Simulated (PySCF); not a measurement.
**Ionisation energy of No(73+) by level of theory**

No(73+) [Ar] 3d10 4s1 [4s1/2^1, M_J = 1/2] → No(74+) [Ar] 3d10, as a difference of total energies. All numbers are calculated (PySCF 2.14, the two-component X2C-1e Hamiltonian, in an even-tempered Gaussian basis (15 s from 16 bohr⁻², ratio 2.8; 14 p from 20 bohr⁻², ratio 2.8; 8 d from 36 bohr⁻², ratio 2.8; 4 f from 77 bohr⁻², ratio 3)). Correlated levels: [Ne] frozen; the 76 highest virtual spinors dropped. "Screened" scales the spin-orbit matrix elements by Boettger's factors to mimic the two-electron term; Breit and QED terms are absent.

```json
{"method": "GHF (spin-free)", "ionisation energy (eV)": "6179.9"}
{"method": "GMP2 (spin-free)", "ionisation energy (eV)": "6181.3"}
{"method": "GHF (screened spin-orbit)", "ionisation energy (eV)": "6177.1"}
{"method": "GMP2 (screened spin-orbit)", "ionisation energy (eV)": "6178.5"}
```

Breit and QED terms and the two-electron picture change are absent.

For comparison: 6210 ± 90 eV (theoretical estimate listed by NIST; NIST Atomic Spectra Database, ionization energies).
